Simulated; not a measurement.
The numbers below are computed, except where a source is named.
Ionisation ladder of praseodymium, from Pr22+ to Pr43+. Each ion is in the ground configuration listed by NIST, and IE = E(next ion) - E(this ion). Code: a radial shooting solver on a logarithmic mesh with Libxc functionals. Model: Dirac Kohn-Sham, exchange-only PBE, spin-unpolarised, spherical densities, finite nucleus; open shells fill j = l - 1/2 first; Fermi nuclear charge, rms radius 4.8919 fm.

species      configuration  IE, Delta-SCF (eV)  -e(HOMO) (eV)   HOMO  <r> HOMO (bohr)  IE, NIST (eV)       kind  error (eV)
Pr22+             [Kr] 4d1              663.11         644.42  4d3/2            0.609            663     theory        +0.1
Pr23+                 [Kr]              803.01         783.96  4p3/2            0.597            803     theory        0.0
Pr24+    [Ar] 3d10 4s2 4p5              841.35         822.12  4p3/2            0.592            840     theory        +1.3
Pr25+    [Ar] 3d10 4s2 4p4              880.04         860.64  4p3/2            0.587            880     theory        0.0
Pr26+    [Ar] 3d10 4s2 4p3              919.05         899.50  4p3/2            0.582            920     theory        -1.0
Pr27+    [Ar] 3d10 4s2 4p2              988.07         967.75  4p1/2            0.559            985     theory        +3.1
Pr28+    [Ar] 3d10 4s2 4p1              1028.9         1008.4  4p1/2            0.555           1028     theory        +0.9
Pr29+        [Ar] 3d10 4s2              1132.1         1111.4  4s1/2            0.549           1124     theory        +8.1
Pr30+        [Ar] 3d10 4s1              1173.8         1152.8  4s1/2            0.545           1170  semi-emp.        +3.9
Pr31+            [Ar] 3d10              2017.5         1971.4  3d5/2            0.241           2019     theory        -1.5
Pr32+             [Ar] 3d9              2110.8         2063.9  3d5/2            0.238           2108     theory        +2.8
Pr33+             [Ar] 3d8              2205.6         2158.0  3d5/2            0.236           2202     theory        +3.6
Pr34+             [Ar] 3d7              2301.9         2253.5  3d5/2            0.233           2304     theory        -2.1
Pr35+             [Ar] 3d6              2399.7         2350.6  3d5/2            0.231           2400     theory        -0.3
Pr36+             [Ar] 3d5              2499.0         2449.1  3d5/2            0.229           2501     theory        -2.0
Pr37+             [Ar] 3d4              2626.0         2574.8  3d3/2            0.223           2628     theory        -2.0
Pr38+             [Ar] 3d3              2729.3         2677.4  3d3/2            0.221           2729     theory        +0.3
Pr39+             [Ar] 3d2              2834.1         2781.5  3d3/2            0.219           2838     theory        -3.9
Pr40+             [Ar] 3d1              2940.2         2886.9  3d3/2            0.217           2941     theory        -0.8
Pr41+                 [Ar]              3231.6         3185.0  3p3/2            0.247           3227     theory        +4.6
Pr42+         [Ne] 3s2 3p5              3325.2         3278.3  3p3/2            0.246           3319     theory        +6.2
Pr43+         [Ne] 3s2 3p4              3419.4         3372.3  3p3/2            0.244           3419     theory        +0.4

Reference values: NIST Atomic Spectra Database (exp. = measured, semi-emp. = semi-empirical, theory = theoretical value adopted there). The ionisation energy per charge of the ion left behind rises most, in proportion, at Pr31+ ([Ar] 3d10), from 37.866 to 63.047 eV. Spin polarisation and multiplet splitting are left out, so open shells lie too high by an amount that depends on their filling.

Beside tabulated values, note that spin-unpolarised runs miss the spin-polarisation part of the exchange energy of open shells.

Timing: 23 timed runs behind this needed 0.06 to 0.1 s of wall time each (median 0.08 s), on one thread (processor not recorded).
